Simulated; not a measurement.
**Relative stability**

The two ends of one reaction step of CH6Cl2OSi, closed shell (PBE0-D4/def2-TZVP).

A:

Si1  (0.361, -1.413, -1.020)
H2  (1.768, -1.316, -0.605)
Cl3  (0.298, -2.862, -2.482)
Cl4  (-0.793, -2.102, 0.537)
H5  (-0.250, -0.216, -1.619)
H6  (0.725, 0.250, 1.541)
O7  (0.659, 0.710, 0.699)
C8  (-0.471, 1.562, 0.743)
H9  (-0.526, 2.067, -0.220)
H10  (-1.398, 1.000, 0.898)
H11  (-0.373, 2.320, 1.527)
(Å)

B:

Si1  (-0.625, -0.728, -1.281)
H2  (3.012, -0.280, 1.521)
Cl3  (0.649, -2.162, -1.936)
Cl4  (-2.365, -1.581, -0.632)
H5  (-0.965, 0.176, -2.394)
H6  (2.428, -0.354, 1.059)
O7  (0.118, 0.032, -0.061)
C8  (-0.459, 1.027, 0.763)
H9  (-0.755, 1.903, 0.177)
H10  (-1.332, 0.638, 1.293)
H11  (0.294, 1.330, 1.491)
(Å)

Computed with an electronic-structure code (basis: def2-TZVPP); correlated methods freeze the cores. B3LYP uses VWN-RPA correlation.

(1) Which structure is lower at CCSD(T), and by how much? (Judge from chemistry; the value comes from the calculation.)

T1 diagnostic: at most 0.010.

Answers

(1) Computed: B, by 73.3 kJ/mol (electronic energy, against the other). By their contacts, A is a complex of SiH₂Cl₂ ([Cl][SiH2][Cl]) + CH₄O ([CH3][OH]) and B is a complex of CH₄Cl₂OSi ([CH3][O][SiH]([Cl])[Cl]) + H₂.

All methods give the same order:

```
      method  E(B) − E(A) (kJ/mol)
       SPW92                 -60.0
      PBE-D4                 -66.1
     BLYP-D4                 -75.5
   r2SCAN-D4                 -75.5
      B97M-V                 -75.5
     PBE0-D4                 -66.2
    B3LYP-D4                 -74.4
  r2SCAN0-D4                 -73.4
    BHLYP-D4                 -74.5
CAM-B3LYP-D4                 -74.0
     wB97X-V                 -70.5
     wB97M-V                 -70.8
      B2PLYP                 -75.8
    PBE-QIDH                 -71.5
  RPA on PBE                 -71.7
          HF                 -76.0
         MP2                 -79.7
        CCSD                 -71.9
     CCSD(T)                 -73.3
```

Labels in which every atom is bracketed show which atoms are joined, not bond orders.

For scale, one of the runs: CCSD(T)/def2-TZVPP, 272 basis functions, launched by `dft run in.yaml --threads 8 --pin off --events-out ev --progress --plain --max-ram 19148MiB`. Hardware: 8 CPU threads of an Intel Xeon 6975P-C, shared host. Wall time 34 s; peak host memory 7.5 GiB.
